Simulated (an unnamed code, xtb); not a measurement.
## C6H8NP: which of two isomers lies lower

Structure X: `CC1=NC(C)=PC=C1`, a singlet. Structure Y: `CC1=NC=CP=C1C`, a singlet. Both are isolated molecules in the gas phase, relaxed with B3LYP/def2-SVP.

Which of the two would you expect CCSD(T)/def2-SVP + ΔMP2/def2-TZVPP electronic energies to favour?

Too close to call at this level: CCSD(T)/def2-SVP + ΔMP2/def2-TZVPP gives E(Y) − E(X) = −0.006 eV.

The same difference at several levels:

| level | geometry | E(Y) − E(X) (eV) | departure from the last row (eV) | job, with rough time for the two |
| --- | --- | --- | --- | --- |
| GFN2-xTB | GFN2-xTB | +0.030 | +0.035 | optimisation |
| HF/STO-3G | GFN2-xTB | +0.017 | +0.023 | single point, 0.42 s |
| r2SCAN-D4/def2-SVP | GFN2-xTB | +0.007 | +0.013 | single point, 4.3 s |
| B3LYP/def2-SVP | B3LYP/def2-SVP | +0.056 | +0.061 | optimisation, 82 s |
| HF/def2-SVP | B3LYP/def2-SVP | +0.045 | +0.051 | part of the CCSD(T) run |
| MP2/def2-SVP | B3LYP/def2-SVP | −0.020 | −0.014 | part of the CCSD(T) run |
| CCSD(T)/def2-SVP | B3LYP/def2-SVP | +0.020 | +0.025 | single point |
| CCSD(T)/def2-SVP + ΔMP2/def2-TZVPP | B3LYP/def2-SVP | −0.006 |  | single point, 1.8 min |

As drawn, both hold the same kinds of bond in the same numbers.

The largest departure from CCSD(T)/def2-SVP + ΔMP2/def2-TZVPP is that of B3LYP/def2-SVP, 0.061 eV. A small imaginary or near-zero mode remains, so no thermal terms are given. The last row adds to CCSD(T) the change of the MP2 difference between the two basis sets, here −0.025 eV.

The correlated steps freeze 12 core orbitals. Programs: unnamed code, xtb 6.7.1; the last row on 4 threads of Arm Neoverse V2 on a shared host.

Wall time of the runs with 16 atoms in the input: unnamed code (10 runs), 0.2 to 67 s each. They ran on 4 threads of Arm Neoverse V2. The times give a sense of scale. The machines were shared, and the unnamed code was a development build.
